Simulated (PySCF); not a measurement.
Isomers of C6H11NSi, mass 125.066 u with the commonest isotopes. Computed with PBE0/pcSseg-1 in PySCF (dipole) on a GFN2-xTB geometry, gas phase. One conformer each, none proved a minimum here; rigid rotors.

Question: Order these by radius of gyration √(Σ m r²/M), largest first.
A. `[CH3:1][SiH2:2][CH2:3]/[CH:4]=[CH:5]\[CH2:6][C:7]#[N:8]` with C1–Si2–C3–C4 180°, Si2–C3–C4–C5 90°, C4–C5–C6–C7 -103°
B. `[CH:1]#[C:2][C@H:3]([CH3:4])[N:5]([SiH3:6])[CH:7]=[CH2:8]` with C2–C3–N5–Si6 -136°, C3–N5–C7–C8 168°
C. `[CH2:1]=[CH:2][CH2:3]/[N:4]=[CH:5]\[C:6](=[CH2:7])[SiH3:8]` with C1–C2–C3–N4 129°, C2–C3–N4–C5 -115°, N4–C5–C6–C7 -83°
D. `[CH2:1]=[C:2]([C:3]#[N:4])[CH2:5][SiH2:6][CH2:7][CH3:8]` with C1–C2–C5–Si6 95°, C2–C5–Si6–C7 65°, C5–Si6–C7–C8 -179°
E. `[CH3:1][CH2:2][Si@H:3]1[CH2:4][C@H:5]([C:6]#[N:7])[CH2:8]1` with C1–C2–Si3–C4 80°

Answer: A (2.383 Å), E (2.341 Å), D (2.278 Å), C (2.224 Å), B (2.119 Å).

Question: Order these by out-of-plane moment Σ m c² = (Ia + Ib − Ic)/2, smallest first.
A. `[CH3:1][CH2:2][Si@H:3]1[CH2:4][C@H:5]([C:6]#[N:7])[CH2:8]1` with C1–C2–Si3–C4 80°
B. `[CH:1]#[C:2][C@H:3]([CH3:4])[N:5]([SiH3:6])[CH:7]=[CH2:8]` with C2–C3–N5–Si6 -136°, C3–N5–C7–C8 168°
C. `[CH3:1][SiH2:2][CH2:3]/[CH:4]=[CH:5]\[CH2:6][C:7]#[N:8]` with C1–Si2–C3–C4 180°, Si2–C3–C4–C5 90°, C4–C5–C6–C7 -103°
D. `[CH:1]#[C:2][C@:3]([CH3:4])([CH:5]=[CH2:6])[NH:7][SiH3:8]` with C2–C3–C5–C6 6°, C2–C3–N7–Si8 -157°
E. `[CH2:1]=[CH:2][CH2:3]/[N:4]=[CH:5]\[C:6](=[CH2:7])[SiH3:8]` with C1–C2–C3–N4 129°, C2–C3–N4–C5 -115°, N4–C5–C6–C7 -83°

Answer: A (36.26 u·Å²), C (39.13 u·Å²), E (57.62 u·Å²), D (66.84 u·Å²), B (75.63 u·Å²).

Question: Order these by rotational constant B, largest first.
A. `[CH2:1]=[C:2]([C:3]#[N:4])[CH2:5][SiH2:6][CH2:7][CH3:8]` with C1–C2–C5–Si6 95°, C2–C5–Si6–C7 65°, C5–Si6–C7–C8 -179°
B. `[CH:1]#[C:2][C@:3]([CH3:4])([CH:5]=[CH2:6])[NH:7][SiH3:8]` with C2–C3–C5–C6 6°, C2–C3–N7–Si8 -157°
C. `[CH:1]#[C:2][C@H:3]([CH3:4])[N:5]([SiH3:6])[CH:7]=[CH2:8]` with C2–C3–N5–Si6 -136°, C3–N5–C7–C8 168°
D. `[CH3:1][CH2:2][Si@H:3]1[CH2:4][C@H:5]([C:6]#[N:7])[CH2:8]1` with C1–C2–Si3–C4 80°
E. `[CH3:1][SiH2:2][CH2:3]/[CH:4]=[CH:5]\[CH2:6][C:7]#[N:8]` with C1–Si2–C3–C4 180°, Si2–C3–C4–C5 90°, C4–C5–C6–C7 -103°
F. `[CH2:1]=[CH:2][CH2:3]/[N:4]=[CH:5]\[C:6](=[CH2:7])[SiH3:8]` with C1–C2–C3–N4 129°, C2–C3–N4–C5 -115°, N4–C5–C6–C7 -83°

Answer: C (1215 MHz), B (1163 MHz), F (1119 MHz), A (1064 MHz), E (932.2 MHz), D (811.7 MHz).

| SMILES | point group | Ia (u·Å²) | Ib (u·Å²) | Ic (u·Å²) | κ | μa (D) | μb (D) | μc (D) |
| --- | --- | --- | --- | --- | --- | --- | --- | --- |
| C[SiH2]C/C=C\CC#N | C1 | 207.48 | 542.16 | 671.36 | -0.79 | 1.93 | 3.21 | 1.86 |
| C#C[C@H](C)N([SiH3])C=C | C1 | 221.36 | 415.82 | 485.91 | -0.72 | 0.75 | 0.92 | 0.32 |
| C#C[C@](C)(C=C)N[SiH3] | C1 | 204.76 | 434.42 | 505.51 | -0.78 | 0.49 | 0.32 | 0.11 |
| CC[Si@H]1C[C@H](C#N)C1 | C1 | 99.26 | 622.59 | 649.32 | -0.98 | 4.55 | 0.83 | 1.93 |
| C=C(C#N)C[SiH2]CC | C1 | 213.25 | 475.09 | 609.88 | -0.69 | 0.65 | 3.20 | 0.36 |
| C=CC/N=C\C(=C)[SiH3] | C1 | 224.67 | 451.50 | 560.94 | -0.68 | 1.08 | 0.43 | 1.30 |

Cost: 6 timed runs behind this (PBE0/pcSseg-1 NMR shielding; inputs of 19 atoms) needed 24 to 84 s of wall time each (median 36 s), on one thread of various AMD EPYC, Arm Neoverse and Intel Xeon processors. The hosts were shared, so the times are rough.
